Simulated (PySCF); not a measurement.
Spectra and structures to be paired. Computed with PySCF 2.14.0, density-fitted response routines, TDDFT B3LYP/def2-SVPD, vertical, gas phase, core orbitals frozen in the response. Geometries: PBE0-D3(BJ)/def2-SVP; one conformer of each isolated species. Triplets are in the Tamm–Dancoff approximation. Atoms past krypton carry core potentials; spin–orbit coupling is left out. Ions are computed without counter-ions or solvent.

A. `C#C[C]1=C(CC)C=[CH][GeH2]1`
B. `CC(/C=C/C#N)=[N+](C)C`
C. `N[SiH2]C(F)F`
D. `FB(F)c1ccc(Br)cc1`
E. `[CH3][Sb]([CH3])([CH3])->[Al]([F])([F])[F]`

Lowest singlet levels (six at most, fewer where fewer were computed) with oscillator strengths:

1. 6.17 eV (f 0.016); 7.02 eV (f 0.014); 7.31 eV (f 0.014); 7.61 eV (f 0.037); 7.72 eV (f 0.004); 7.90 eV (f 0.040); T1 5.83 eV
2. 3.77 eV (f 0.162); 4.14 eV (f 0.001); 5.31 eV (f 0.000); 5.51 eV (f 0.016); 5.59 eV (f 0.011); 5.64 eV (f 0.006); T1 2.29 eV
3. 6.57 eV (f 0.168 summed over 2 states); 6.93 eV (f 0.002); 7.25 eV (f 0.323); 7.53 eV (f 0.000); 7.82 eV (f 0.207 summed over 2 states); 7.97 eV (f 0.166); T1 5.75 eV
4. 4.90 eV (f 0.006); 4.99 eV (f 0.327); 5.49 eV (f 0.000); 5.65 eV (f 0.000); 5.90 eV (f 0.129); 6.30 eV (f 0.000)
5. 4.35 eV (f 0.000); 4.53 eV (f 0.644); 5.16 eV (f 0.003); 5.70 eV (f 0.106); 6.17 eV (f 0.003); 6.54 eV (f 0.033)

Question: Match each spectrum to its molecule.

Answer: 1 = C, 2 = A, 3 = E, 4 = D, 5 = B.
- A: S1 at 3.77 eV, HOMO→LUMO (96%); Löwdin shares by element: HOMO carbon 68% or more (atoms not listed hold the other 32%); LUMO carbon 63% or more (atoms not listed hold the other 37%); HOMO -6.11 and LUMO -1.98 eV.
- B: S1 at 4.35 eV, HOMO-1→LUMO (98%); Löwdin shares by element: HOMO carbon 50% or more, nitrogen 22% or more (atoms not listed hold the other 28%); LUMO carbon 53% or more, nitrogen 18% or more (atoms not listed hold the other 30%); HOMO -12.35 and LUMO -7.85 eV.
- C: S1 at 6.17 eV, HOMO→LUMO (99%); Löwdin shares by element: HOMO nitrogen 55%, silicon 14%, hydrogen 9% or more, carbon 6% (atoms not listed hold the other 16%); LUMO silicon 28%, hydrogen 24% or more, nitrogen 15% (atoms not listed hold the other 33%); HOMO -7.55 and LUMO -0.26 eV.
- D: S1 at 4.90 eV, HOMO-1→LUMO (59%), HOMO→LUMO+1 (40%); Löwdin shares by element: HOMO carbon 40% or more, bromine 37% (atoms not listed hold the other 24%); LUMO carbon 45% or more, boron 14% (atoms not listed hold the other 40%); HOMO -7.32 and LUMO -2.01 eV; point group C2v, 3 of its 6 listed states under f = 0.0005.
- E: S1 at 6.57 eV, HOMO→LUMO (96%); Löwdin shares by element: HOMO antimony 39%, carbon 16% or more, aluminium 12% (atoms not listed hold the other 32%); LUMO (one of a set within 0.03 eV) antimony 35%, carbon 24% or more, aluminium 9% (atoms not listed hold the other 32%); HOMO -8.04 and LUMO -0.72 eV.

Timing: 5 timed runs behind this (TDDFT B3LYP/def2-SVPD; inputs of 10 to 20 atoms) took 32 s to 5.8 min of wall time each (median 2 min), on one thread of AMD EPYC 7B13 or Arm Neoverse V2 (where recorded). Some hosts were shared with other jobs, which can slow a run.
